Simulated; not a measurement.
The numbers below are computed, except where a source is named.
Q: Isoelectronic series with 16 electrons, each ion in its NIST ground configuration. Level of theory: Dirac Kohn-Sham, PBE, spin-unpolarised, spherical densities, finite nucleus; open shells are shared between the two j in proportion to 2j + 1; Fermi nuclear charge, rms radius of each element as measured or else 0.836 A^(1/3) + 0.57 fm (a radial shooting solver on a logarithmic mesh with Libxc functionals). Total energies (hartree) and orbital eigenvalues (eV):

ion    configuration  E (hartree)      3p3/2      3p1/2      3s1/2      2p3/2
S       [Ne] 3s2 3p4   -399.04651    -6.9805    -7.0642   -17.2555  -156.0590
Sc5+    [Ne] 3s2 3p4   -756.28359  -102.9987  -103.6318  -125.8828  -468.0670
Fe10+   [Ne] 3s2 3p4  -1233.59286  -278.5849  -280.7756  -315.2740  -955.1503
Ga15+   [Ne] 3s2 3p4  -1832.52555  -531.2052  -536.7470  -583.7089  -1614.005
Kr20+   [Ne] 3s2 3p4  -2555.32456  -860.5840  -872.3134  -932.0332  -2444.298
Nb25+   [Ne] 3s2 3p4  -3404.82707  -1266.935  -1289.019  -1361.871  -3446.375
Pd30+   [Ne] 3s2 3p4  -4384.49821  -1750.695  -1788.961  -1875.403  -4620.905
Sb35+   [Ne] 3s2 3p4  -5498.51733  -2312.456  -2374.776  -2475.358  -5968.786
Ba40+   [Ne] 3s2 3p4   -6751.8724  -2952.939  -3049.683  -3165.053  -7491.112
Pm45+   [Ne] 3s2 3p4   -8150.5140  -3672.988  -3817.573  -3948.488  -9189.156
Lu55+   [Ne] 3s2 3p4  -11413.2567  -5355.748  -5651.952  -5816.665  -13118.37
Os60+   [Ne] 3s2 3p4  -13296.0669  -6320.740  -6730.858  -6914.109  -15352.92
Tl65+   [Ne] 3s2 3p4  -15362.1055  -7369.865  -7928.092  -8131.102  -17769.97
Rn70+   [Ne] 3s2 3p4  -17625.9420  -8504.577  -9253.768  -9477.644  -20371.62
Pa75+   [Ne] 3s2 3p4  -20106.7218  -9726.435  -10720.48  -10966.57  -23160.05
Cm80+   [Ne] 3s2 3p4  -22826.4186  -11037.15  -12344.03  -12612.93  -26137.65

Estimate the row of Dy50+ ([Ne] 3s2 3p4).

A: E (hartree) -9701.4731; 3p3/2 -4473.564; 3p1/2 -4683.120; 3s1/2 -4830.436; 2p3/2 -11064.37.

Cost: 17 timed runs behind this took 0.05 to 2.8 s of wall time each (median 0.06 s), on one thread of Arm Neoverse V2. The hosts were shared with other jobs.
